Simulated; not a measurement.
CH4AlFSi, SMILES `[F][Al]1[CH2][SiH2]1`. Total charge 0; spin multiplicity 1. Geometry: relaxed with PBE0-D4/def2-TZVP.

```xyz
8

F     2.624    1.654   -0.091
Al    1.171    0.892    0.004
C     0.342   -0.829   -0.245
Si   -1.075    0.406    0.263
H     0.614   -1.434    0.634
H     0.206   -1.494   -1.097
H    -1.947    0.745   -0.896
H    -1.935    0.060    1.429
```

Problem. What is the dipole moment at ωB97M-V/def2-TZVPP? (Estimate.)

Solution. Computed: 0.78 D, with components (-0.38, -0.68, 0.07) D in this frame, pointing from negative to positive charge.

Problem. And with PBE, r2SCAN, B3LYP? (Best estimate.)

Solution. The calculation gave: PBE 0.94 D, r2SCAN 0.88 D, B3LYP 0.88 D.

Problem. Give the Mulliken charges with ωB97M-V, B3LYP, PBE in def2-TZVPP. (An estimate is asked.)

Solution. The program gave:
```json
{"atom": "F1", "ωB97M-V": "-0.31", "B3LYP": "-0.32", "PBE": "-0.27"}
{"atom": "Al2", "ωB97M-V": "0.50", "B3LYP": "0.50", "PBE": "0.45"}
{"atom": "C3", "ωB97M-V": "-0.45", "B3LYP": "-0.39", "PBE": "-0.33"}
{"atom": "Si4", "ωB97M-V": "0.07", "B3LYP": "0.13", "PBE": "0.05"}
{"atom": "H5", "ωB97M-V": "0.12", "B3LYP": "0.10", "PBE": "0.10"}
{"atom": "H6", "ωB97M-V": "0.12", "B3LYP": "0.10", "PBE": "0.10"}
{"atom": "H7", "ωB97M-V": "-0.02", "B3LYP": "-0.06", "PBE": "-0.05"}
{"atom": "H8", "ωB97M-V": "-0.03", "B3LYP": "-0.06", "PBE": "-0.05"}
```

B3LYP here is the variant with VWN-RPA as its local correlation; programs differ in this.

Wall times of runs on this molecule (8 atoms): PBE0-D4/def2-TZVPP single point, 1.6 s; B97M-V/def2-TZVPP single point, 4.4 s; wB97M-V/def2-TZVPP single point, 6 s; PBE0-D4/def2-TZVP relaxation, 18 s; PBE0-D4/def2-TZVP vibrational analysis, 54 s. They ran on 2 threads of Intel Xeon 6975P-C. The hosts were shared, so the times are rough. The program was a development build.
